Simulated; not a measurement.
Harmonic frequencies (cm⁻¹) at PBE0-D4/def2-TZVP from the program: 22, 142, 208, 373, 383, 581, 624, 636, 893, 929, 939, 954, 990, 1166, 1367, 1444, 1452, 1773, 2217, 2242, 2249, 3038, 3107, 3154.

Question: Which molecule is it?
A. `O=CC[SiH3]`
B. `CC(=O)[SiH3]`
C. `CC[Si]O`
D. `C[SiH2]C=O`

Answer: B.

Wall times of runs on species here: PBE0-D4/def2-TZVP vibrational analysis (4 runs), 71 s to 2.8 min each. They ran on 2 to 4 threads of various Arm Neoverse and Intel Xeon processors. Shared hosts; development build.
